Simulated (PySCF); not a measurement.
**Ionisation energy of U⁷³⁺ by level of theory**

U⁷³⁺ [Ar] 3d1 (2D) → U⁷⁴⁺ [Ar] (1S), as a difference of total energies. All numbers are calculated (PySCF 2.14, scalar relativity by spin-free X2C-1e, in an even-tempered Gaussian basis (17 s from 24 bohr⁻², ratio 2.5; 13 p from 31 bohr⁻², ratio 2.5; 7 d from 31 bohr⁻², ratio 2.5; 4 f from 110 bohr⁻², ratio 2.7; 3 g from 160 bohr⁻², ratio 2.7)). Correlated levels: outer shells: [Ne] frozen; virtual orbitals above 40 to 60 times the deepest correlated orbital energy dropped. The calculations carry no spin-orbit coupling.

```tsv
method	ionisation energy (eV)
UHF	9083.9
LDA	9083.4
PBE	9085.9
PBE0	9085.8
r2SCAN	9087.0
B97-3	9085.5
TPSS	9085.3
MP2 (outer shells)	9083.6
SCS-MP2 (outer shells)	9083.6
```

A first-order spin-orbit estimate (lowest level to lowest level, LS coupling) adds 126.4 eV.

Breit and QED terms and the two-electron picture change are absent.

First order in ζ underestimates the shift of j = l − 1/2 levels at high Z.

For comparison: 9210 ± 90 eV (theoretical estimate listed by NIST; NIST Atomic Spectra Database, ionization energies).
